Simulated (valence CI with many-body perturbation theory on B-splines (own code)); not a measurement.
Cn⁷³⁺: calculated level list

Method: valence CI with perturbative core correlation (CI+MBPT): three valence electrons over a frozen Dirac-Fock core [Kr], a basis of 9 s, 9 p, 10 d, 8 f, 5 g, 3 h, 1 i functions for each j, with the one-electron correlation potential Σ1 (screened to all orders), the two-electron term Σ2, the three-electron term Σ3, Breit, model QED; selected single and double excitations, second order for the rest (own B-spline code, finite nucleus).

No measured spectrum was set against this ion. As an estimate, large intervals hold to a few tenths of a per cent, small ones and those within an open d or f shell to about a per cent. The list stops below the first excitations out of the core. Only levels of the ground parity were solved; by the run's estimate the other parity begins above the list, which can be wrong where configurations are misplaced. The start configuration was taken from a lighter ion of the sequence.

Levels 1 to 7 of 7, with energies above the lowest level, (4d3/2^3) J=3/2. "Leading %" is the weight of the configuration and term that name the level; weights of strongly mixed levels are sums over their largest components and can fall short. In the jj column 3d3/2^4 stands for four electrons in 3d with j = 3/2. Lifetimes count E1, E2, E3, M1 and M2 decay at the calculated energies, and are blank where another channel may lead or the interval is too uncertain; long ones can be off by a factor of two.

```json
{"No.": "1", "Configuration": "4d3", "Term": "2D", "J": "3/2", "E (eV)": "0.00", "Leading %": "44", "g": "0.765", "Lifetime": "", "Leading jj": "4d3/2^3 (100 %)"}
{"No.": "2", "Configuration": "4d3", "Term": "4F", "J": "5/2", "E (eV)": "153.99", "Leading %": "77", "g": "1.059", "Lifetime": "25.4 ns", "Leading jj": "4d3/2^2 4d5/2 (100 %)"}
{"No.": "3", "Configuration": "4d3", "Term": "4P", "J": "3/2", "E (eV)": "157.66", "Leading %": "38", "g": "1.142", "Lifetime": "32.8 ns", "Leading jj": "4d3/2^2 4d5/2 (100 %)"}
{"No.": "4", "Configuration": "4d3", "Term": "2H", "J": "9/2", "E (eV)": "161.01", "Leading %": "51", "g": "1.015", "Lifetime": "", "Leading jj": "4d3/2^2 4d5/2 (100 %)"}
{"No.": "5", "Configuration": "4d3", "Term": "2G", "J": "7/2", "E (eV)": "161.65", "Leading %": "51", "g": "1.023", "Lifetime": "12.0 μs", "Leading jj": "4d3/2^2 4d5/2 (100 %)"}
{"No.": "6", "Configuration": "4d3", "Term": "4P", "J": "1/2", "E (eV)": "161.66", "Leading %": "55", "g": "1.752", "Lifetime": "88.7 ns", "Leading jj": "4d3/2^2 4d5/2 (100 %)"}
{"No.": "7", "Configuration": "4d3", "Term": "2D", "J": "5/2", "E (eV)": "178.98", "Leading %": "54", "g": "1.185", "Lifetime": "454 ns", "Leading jj": "4d3/2^2 4d5/2 (100 %)"}
```

The ionisation energy to 4d2 3F_2 of the next ion comes out as 5688.2 eV. All 7 levels together are meant to be complete up to 251.03 eV.

Timing: the run behind this took 53 s of wall time on one thread of Arm Neoverse V1. The host was shared with other jobs.
